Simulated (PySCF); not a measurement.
NICS in isomers of C7H11N3.

NICS is the negative of the GIAO shielding at a point without a nucleus: at the ring centre (0) and 1 Å above and below it (1); zz is the component along the ring normal. Level: GIAO PBE0/pcSseg-1 (PySCF, non-relativistic, gas phase) on the GFN2-xTB geometries, one conformer each. Atom numbers follow the mapped SMILES.

Task: Order these rings by mean NICS(1)zz, lowest (most negative) first (ppm).
A. ring C1–C2–N3–N4–N10 in `[cH:1]1[cH:2][n:3][n:4]([CH:5]2[CH2:6][CH2:7][CH2:8][CH2:9]2)[n:10]1`
B. ring N4–C5–N6–N7–C8 in `[CH2:1]=[CH:2][CH2:3][n:4]1[cH:5][n:6][n:7][c:8]1[CH2:9][CH3:10]`
C. ring C2–C3–N4–N5–N10 in `[CH3:1][c:2]1[cH:3][n:4][n:5]([CH:6]2[CH2:7][CH2:8][CH2:9]2)[n:10]1`
D. ring C5–C6–N7–C8–N9–N10 in `[CH3:1][C:2]([CH3:3])([CH3:4])[c:5]1[cH:6][n:7][cH:8][n:9][n:10]1`

Result: A (-34.1), C (-31.6), B (-29.2), D (-26.8).

```
          SMILES                                                 ring  NICS(0)  NICS(1)  NICS(1)zz  HOMA  rms pucker (Å)  ring atoms with four or more neighbours
c1cnn(C2CCCC2)n1  5-membered ring with 3 N; formal bonds all aromatic    -13.9    -13.7      -34.1  0.99            0.00                                        0
Cc1cnn(C2CCC2)n1  5-membered ring with 3 N; formal bonds all aromatic    -12.4    -13.1      -31.6  0.99            0.00                                        0
   C=CCn1cnnc1CC  5-membered ring with 3 N; formal bonds all aromatic    -11.2    -11.1      -29.2  0.88            0.00                                        0
CC(C)(C)c1cncnn1  6-membered ring with 3 N; formal bonds all aromatic     -3.9    -11.1      -26.8  0.97            0.00                                        0
```

NICS(0) gives the same order. The isotropic NICS(1) ties some rings at the printed digit and otherwise keeps the order. Over the 4 rings with a HOMA value its correlation coefficient with NICS(1)zz is -0.41. HOMA uses Krygowski's 1993 parameters. NICS(1) and NICS(1)zz are means over the two faces.

Timing: 4 timed runs behind this (PBE0/pcSseg-1 NMR shielding; inputs of 21 atoms) took 48 s to 2.6 min of wall time each, on one thread of Arm Neoverse V1 (where recorded). Some hosts were shared, so the times are rough.
